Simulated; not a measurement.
Reactions of CH$_{9}$B$_{2}$NSi, SMILES `BCB(N)[SiH3]`.

Program: an electronic-structure code. Geometries: PBE0-D4/def2-TZVP. ΔE: electronic, gas phase. CBS: MP2 limit from def2 TZ/QZ plus the TZ coupled-cluster correction, frozen cores. This one scheme is used for every species. Functionals use def2-TZVPP. B3LYP here is the variant with VWN-RPA as its local correlation; programs differ in this. For Ga, Mg, Sc outer-core shells are correlated without core-valence functions, which leaves a few kJ/mol of doubt a bond. Scalar relativity is left out up to krypton. One conformer a species, not always the lowest.

| reaction | B3LYP-D4 (eV) | PBE0-D4 (eV) | r2SCAN-D4 (eV) |
| --- | --- | --- | --- |
| `BCB(N)[SiH3]` + `CBOC` → `BB(C)OC` + `CB(N)[SiH3]` | 0.47 | 0.47 | 0.49 |
| `BCB(N)[SiH3]` + `BC=O` → `O=CB[SiH3]` + `BCBN` | -0.08 | -0.08 | -0.11 |
| `BCB(N)[SiH3]` + `[OH][Sc]([OH])[OH]` → `[OH][Sc]([OH])[O][SiH3]` + `BCBN` | -1.35 | -1.20 | -1.31 |
| `BCB(N)[SiH3]` + `O[SiH](F)[SiH3]` → `B[Si](O)(F)[SiH3]` + `CB(N)[SiH3]` | 0.44 | 0.44 | 0.47 |
| `BCB(N)[SiH3]` + `[OH][AlH][CH2]S` → `B[O][AlH][CH2]S` + `CB(N)[SiH3]` | -1.36 | -1.25 | -1.27 |
| `BCB(N)[SiH3]` + `OC[SiH](F)F` → `BOC[SiH](F)F` + `CB(N)[SiH3]` | -1.45 | -1.34 | -1.37 |
| `BCB(N)[SiH3]` + `[OH][Ga]([F])[F]` → `[F][Ga]([F])[O][SiH3]` + `BCBN` | -1.16 | -1.01 | -1.10 |
| `BCB(N)[SiH3]` + `OB[SiH3]` → `BOB[SiH3]` + `CB(N)[SiH3]` | -0.98 | -0.87 | -0.89 |
| `BCB(N)[SiH3]` + `NN` → `NN[SiH3]` + `BCBN` | -0.60 | -0.49 | -0.56 |
| `BCB(N)[SiH3]` + `[OH][Mg][F]` → `[F][Mg][O][SiH3]` + `BCBN` | -1.40 | -1.26 | -1.37 |

(1) Give the CCSD(T)/CBS values in the same order. (Estimate.)

Largest T1 diagnostic: 0.021, for `BC=O`.

Results:

(1) The program gave: 0.49, -0.07, -1.38, 0.48, -1.27, -1.39, -1.17, -0.95, -0.57, -1.43 eV.

Wall times of runs on species here (4 to 14 atoms): PBE0-D4/def2-TZVPP single point (23 runs), 0.6 to 5 s each; r2SCAN-D4/def2-TZVPP single point (23 runs), 1.1 to 18 s each; PBE0-D4/def2-TZVP relaxation (23 runs), 4.5 s to 7.6 min each; PBE0-D4/def2-TZVP vibrational analysis (18 runs), 8 s to 5 min each. They ran on 2 to 4 threads of various Arm Neoverse and Intel Xeon processors (where recorded). Some hosts were shared with other jobs. The program was a development build.
